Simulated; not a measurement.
`[CH3][Al]([CH3])[OH]` + HBr → `[CH3][Al]([OH])[Br]` + CH₄ at 700 K and 1 bar (ligand exchange at the Al–C bond).

Computed with an electronic-structure code on PBE0-D4/def2-TZVP structures; ΔE is electronic, products minus reactants. CCSD(T)/CBS adds triple-zeta CCSD(T) − MP2 to the extrapolated MP2 energy (def2 sets, frozen cores). This one scheme is used for every species. For Br outer-core shells are correlated without core-valence functions, which leaves a few kJ/mol of doubt a bond. Scalar relativity is left out up to krypton. One conformer a species, not always the lowest.

```json
{"species": "`[CH3][Al]([CH3])[OH]`", "CCSD(T)/CBS energy (Eh)": "-397.58789", "H − E (kJ/mol)": "303.0", "S (J/(mol·K))": "485.0"}
{"species": "HBr", "CCSD(T)/CBS energy (Eh)": "-2573.91920", "H − E (kJ/mol)": "36.5", "S (J/(mol·K))": "223.7"}
{"species": "`[CH3][Al]([OH])[Br]`", "CCSD(T)/CBS energy (Eh)": "-2931.11374", "H − E (kJ/mol)": "200.6", "S (J/(mol·K))": "449.3"}
{"species": "CH₄", "CCSD(T)/CBS energy (Eh)": "-40.46206", "H − E (kJ/mol)": "145.9", "S (J/(mol·K))": "224.0"}
```

H − E and S are ideal-gas, rigid-rotor, harmonic terms from PBE0-D4/def2-TZVP, for one conformer and one mirror image of each species. 1 Eh = 2625.50 kJ/mol, R = 8.31446 J/(mol·K).

Task: By hand: ΔE, ΔH, ΔS and ΔG.

Result: ΔE = (-2931.11374) + (-40.46206) − (-397.58789) − (-2573.91920) = -0.06871 Eh = -180.4 kJ/mol. Δ(H − E) = 200.6 + 145.9 − 303.0 − 36.5 = 7.0, so ΔH = -173.4 kJ/mol. ΔS = 449.3 + 224.0 − 485.0 − 223.7 = -35.4 J/(mol·K). ΔG = -173.4 − 700 × (-35.4)/1000 = -148.6 kJ/mol.

Task: By hand: the equilibrium constant, and the temperature at which ΔG would vanish if ΔH and ΔS stayed fixed.

Result: log₁₀ K = −ΔG/(RT ln 10) = 11.1. ΔG = 0 at ΔH/ΔS = 4898 K, far beyond where these terms or the molecules hold.

ΔH outweighs TΔS. A doubt of 5 kJ/mol in ΔE shifts log₁₀ K by 0.4 here. Other conformers and mirror images would add mixing entropy, several J/(mol·K) or more a flexible species. Modes under 60 cm⁻¹, often nearly free rotors, make the harmonic entropy too high. These are equilibria of isolated gas molecules and say nothing of rates. Largest T1 diagnostic: 0.011 (customary marks: 0.02 for closed shells, 0.045 for open ones).

Wall-clock times of runs on species here (2 to 11 atoms): PBE0-D4/def2-TZVP relaxation (4 runs), 0.85 s to 1.9 min each; PBE0-D4/def2-TZVP vibrational analysis (4 runs), 1.7 s to 4.7 min each. They ran on 2 to 4 threads of AMD EPYC 7R13 or Arm Neoverse V2 (where recorded). Some hosts were shared with other jobs. The program was a development build.
